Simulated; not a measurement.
Values are calculated unless marked as measured or tabulated.
Charge is removed step by step from the 6d level of neutral protactinium, starting from [Rn] 5f2 6d1 7s2. Code: a radial shooting solver on a logarithmic mesh with Libxc functionals. Model: scalar-relativistic Kohn-Sham, PBEsol, spin-unpolarised, spherical densities, point nucleus.

[
 {"removed (e)": "0", "E - E(0) (eV)": "0.000", "eigenvalue (eV)": "-2.386", "E minus straight line (eV)": "0.000"},
 {"removed (e)": "0.1", "E - E(0) (eV)": "0.267", "eigenvalue (eV)": "-2.948", "E minus straight line (eV)": "-0.275"},
 {"removed (e)": "0.2", "E - E(0) (eV)": "0.590", "eigenvalue (eV)": "-3.527", "E minus straight line (eV)": "-0.493"},
 {"removed (e)": "0.3", "E - E(0) (eV)": "0.972", "eigenvalue (eV)": "-4.122", "E minus straight line (eV)": "-0.652"},
 {"removed (e)": "0.4", "E - E(0) (eV)": "1.415", "eigenvalue (eV)": "-4.733", "E minus straight line (eV)": "-0.751"},
 {"removed (e)": "0.5", "E - E(0) (eV)": "1.919", "eigenvalue (eV)": "-5.358", "E minus straight line (eV)": "-0.788"},
 {"removed (e)": "0.6", "E - E(0) (eV)": "2.487", "eigenvalue (eV)": "-5.996", "E minus straight line (eV)": "-0.762"},
 {"removed (e)": "0.7", "E - E(0) (eV)": "3.119", "eigenvalue (eV)": "-6.648", "E minus straight line (eV)": "-0.671"},
 {"removed (e)": "0.8", "E - E(0) (eV)": "3.816", "eigenvalue (eV)": "-7.312", "E minus straight line (eV)": "-0.515"},
 {"removed (e)": "0.9", "E - E(0) (eV)": "4.581", "eigenvalue (eV)": "-7.988", "E minus straight line (eV)": "-0.291"},
 {"removed (e)": "1", "E - E(0) (eV)": "5.414", "eigenvalue (eV)": "-8.675", "E minus straight line (eV)": "0.000"}
]

Removing the whole electron costs 5.414 eV by Delta-SCF, against 2.386 eV from minus the eigenvalue at the starting occupation. Slater's transition state (half an electron removed) gives 5.358 eV. Integrating minus the eigenvalue over the occupation (Janak's theorem) gives 5.415 eV. In this scalar-relativistic scheme the density is built from large components alone, so the theorem holds only approximately. The mean slope of the eigenvalue, de/dn, is 6.29 eV per electron. Ionisation energy of Pa in the NIST Atomic Spectra Database: 5.9 eV (semi-empirical).

Beside tabulated values, note that spin-unpolarised runs miss the spin-polarisation part of the exchange energy of open shells, and scalar-relativistic runs lack spin-orbit coupling.

Time and hardware: 11 timed runs behind this needed 0.19 to 0.22 s of wall time each (median 0.21 s), on one thread (processor not recorded).
